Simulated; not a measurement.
## Molecular dynamics of ZnH20Cl2O10

Input file:

```yaml
crystal:
  lattice:
    - [6.906233, 0.0, 0.0]
    - [0.0, 6.906233, 0.0]
    - [0.0, 0.0, 6.906233]
  atoms:
    - { symbol: O, position: [0.9652346, 0.07844111, 0.93301566] }
    - { symbol: H, position: [0.83398139, 0.0598418, 0.98149767] }
    - { symbol: H, position: [0.98451698, -0.02618022, 0.83845581] }
    - { symbol: O, position: [0.61863736, 0.36401255, 0.86329856] }
    - { symbol: H, position: [0.56068976, 0.45590021, 0.76528014] }
    - { symbol: H, position: [0.54720745, 0.24176459, 0.82513045] }
    - { symbol: O, position: [0.08032612, 0.16836252, 0.36685331] }
    - { symbol: H, position: [0.20896563, 0.20093765, 0.42260962] }
    - { symbol: H, position: [0.04064106, 0.06926257, 0.4607847] }
    - { symbol: O, position: [0.70554137, 0.76877272, 0.41120781] }
    - { symbol: H, position: [0.64786483, 0.85879849, 0.31866238] }
    - { symbol: H, position: [0.83350602, 0.74022078, 0.35879427] }
    - { symbol: O, position: [0.43422291, 0.58255238, 0.61276127] }
    - { symbol: H, position: [0.53450813, 0.64973283, 0.53457981] }
    - { symbol: H, position: [0.38839127, 0.68462798, 0.69896789] }
    - { symbol: O, position: [0.1771121, 0.80776561, 0.21522891] }
    - { symbol: H, position: [0.13312064, 0.94117199, 0.190743] }
    - { symbol: H, position: [0.30196923, 0.79979244, 0.14468752] }
    - { symbol: O, position: [0.71958933, 0.29689429, 0.29970553] }
    - { symbol: H, position: [0.86221493, 0.27905758, 0.32732872] }
    - { symbol: H, position: [0.64561612, 0.26126797, 0.41705712] }
    - { symbol: O, position: [0.05586115, 0.82253516, 0.61690346] }
    - { symbol: H, position: [0.16131779, 0.8011272, 0.52458529] }
    - { symbol: H, position: [-0.00937401, 0.69716802, 0.62566816] }
    - { symbol: O, position: [0.01976209, 0.42130741, 0.72417959] }
    - { symbol: H, position: [0.15111704, 0.39738338, 0.67812109] }
    - { symbol: H, position: [-0.02375169, 0.29361341, 0.77357894] }
    - { symbol: O, position: [0.96524903, 0.53588904, 0.08428991] }
    - { symbol: H, position: [1.00316612, 0.50565488, -0.05251288] }
    - { symbol: H, position: [1.04707921, 0.65044178, 0.12977515] }
    - { symbol: Zn, position: [0.67844028, 0.50825107, 0.10223151] }
    - { symbol: Cl, position: [0.55583785, 0.79831725, 1.0078368] }
    - { symbol: Cl, position: [0.42475759, 0.09627736, 0.62146705] }
basis:
  ecutwfc: 420.0
kpoints:
  mp_grid: { grid: [1, 1, 1] }
hamiltonian:
  xc: pbe
scf:
  occupations: { method: fermi_dirac, width: 0.05 }
  lower_state_search: "off"
md:
  timestep: 0.5
  n_steps: 300
  ensemble: nvt_langevin
  temperature: 700.0
  initial_velocities: maxwell_boltzmann
  seed: 523043
  friction: 0.02
```

Run as:

```bash
$ dft run input.yaml --threads 1 --pin off --max-ram 3072MiB --backend cpu --events-out ev --progress --plain --runs-dir out
```

It starts from a partly relaxed structure (largest force component 0.31 eV/Å).

Output, in part (step lines):

```
md step     0: t =     0.00 fs  T =   678.8 K  F+E_penalty+E_count = -11476.48454272 eV  E_kin = 2.895424 eV  (9 SCF iters)
md step     1: t =     0.50 fs  T =   654.1 K  F+E_penalty+E_count = -11476.42132852 eV  E_kin = 2.790244 eV  (8 SCF iters)
md step     2: t =     1.00 fs  T =   594.5 K  F+E_penalty+E_count = -11476.23870652 eV  E_kin = 2.535943 eV  (8 SCF iters)
md step     3: t =     1.50 fs  T =   562.1 K  F+E_penalty+E_count = -11476.01889368 eV  E_kin = 2.397793 eV  (8 SCF iters)
md step     4: t =     2.00 fs  T =   546.1 K  F+E_penalty+E_count = -11475.83295548 eV  E_kin = 2.329584 eV  (8 SCF iters)
md step     5: t =     2.50 fs  T =   521.6 K  F+E_penalty+E_count = -11475.71862356 eV  E_kin = 2.224739 eV  (6 SCF iters)
md step     6: t =     3.00 fs  T =   493.3 K  F+E_penalty+E_count = -11475.67600864 eV  E_kin = 2.104012 eV  (6 SCF iters)
md step     7: t =     3.50 fs  T =   481.8 K  F+E_penalty+E_count = -11475.69360180 eV  E_kin = 2.055047 eV  (6 SCF iters)
[... lines left out ...]
md step   300: t =   150.00 fs  T =   591.0 K  F+E_penalty+E_count = -11474.64361637 eV  E_kin = 2.521120 eV  (8 SCF iters)
```

The steps, from the saved trajectory:

```tsv
time (fs)	T (K)	potential energy less start (eV)
0.0	679	0.000
5.0	521	0.646
10.0	577	0.813
15.0	602	1.208
20.0	636	1.401
25.0	570	1.788
30.0	550	2.008
35.0	565	1.868
40.0	599	1.886
45.0	701	1.795
50.0	590	1.868
55.0	574	1.767
60.0	535	2.131
65.0	485	2.317
70.0	494	2.500
75.0	549	2.212
80.0	543	2.010
85.0	630	1.974
90.0	500	2.245
95.0	518	2.135
100.0	526	2.035
105.0	703	1.634
110.0	663	2.002
115.0	653	2.210
120.0	747	2.316
125.0	907	2.088
130.0	834	1.999
135.0	834	1.710
140.0	721	1.714
145.0	707	1.592
150.0	591	1.841
```

All steps were run. A run of 0.15 ps of so small a system gives no equilibrium averages. Limits of this set-up: coarse k mesh.

Mean squared displacements from the first frame to the last, about the centre of mass: O 0.27 Å², H 1.04 Å², Zn 0.16 Å², Cl 0.30 Å².

Last frame:

```xyz
33
Lattice="6.9062 0.0000 0.0000 0.0000 6.9062 0.0000 0.0000 0.0000 6.9062" Properties=species:S:1:pos:R:3
O 6.488 0.015 6.322
H 5.878 -0.716 6.675
H 6.725 -0.552 5.435
O 4.521 2.676 5.467
H 3.814 3.180 4.856
H 4.237 1.721 5.275
O -0.145 1.138 2.842
H 0.820 1.065 2.764
H -0.436 1.859 3.324
O 4.848 5.109 3.198
H 4.369 5.126 3.986
H 4.675 5.823 2.543
O 2.560 3.741 3.675
H 2.166 3.196 2.950
H 1.900 4.393 4.100
O 1.270 5.753 1.169
H 0.804 6.337 0.490
H 2.155 5.667 0.793
O 4.888 1.657 1.416
H 5.796 1.314 1.887
H 4.047 1.207 1.622
O 0.401 5.601 4.257
H 1.067 6.032 3.826
H -0.286 5.253 3.647
O 0.376 2.506 5.156
H 1.321 2.593 4.787
H 0.264 1.698 5.733
O 7.044 3.386 0.525
H 7.313 3.416 -0.398
H 7.560 4.202 0.711
Zn 5.105 3.299 0.469
Cl 3.959 5.190 7.136
Cl 2.577 0.549 3.557
```

Run time: 8.5 min on 1 thread of Arm Neoverse V2 (shared host), peak memory 0.42 GiB.
